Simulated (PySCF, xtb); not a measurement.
C6H6O, SMILES C#CCC1=COC1.

Coordinates come from a B3LYP-D3(BJ)/def2-SVP optimisation. The structure was generated by enumeration, and PubChem lists no compound with its InChIKey, so it may never have been made. The values are those of a single conformer.

Method: C-PCM-PBE0/def2-SVP (PySCF).

The values are the electrostatic part of the solvation free energy, E(continuum) − E(gas) at the gas-phase geometry, in a cavity of scaled van der Waals radii (PySCF's table); cavitation and dispersion terms are not included. In vacuum the orbital gap is 6.86 eV. The dipole moment in vacuum is 1.18 D.

```csv
solvent,ε,ΔG(elec) (kcal/mol),dipole (D),gap (eV)
water,78.36,___,___,___
toluene,2.37,-3.2,1.38,6.90
1-octanol,9.86,-5.2,1.51,6.92
```

### Question
What belongs in the gaps? (The exact figures need the calculation; the answer reports its results.)

### Answer

- water, ΔG(elec) (kcal/mol): -5.8
- water, dipole (D): 1.55
- water, gap (eV): 6.93

For comparison, GFN2-xTB/ALPB(water) (xtb, at the GFN2-xTB geometry, all terms of that model) gives -2.3 kcal/mol.
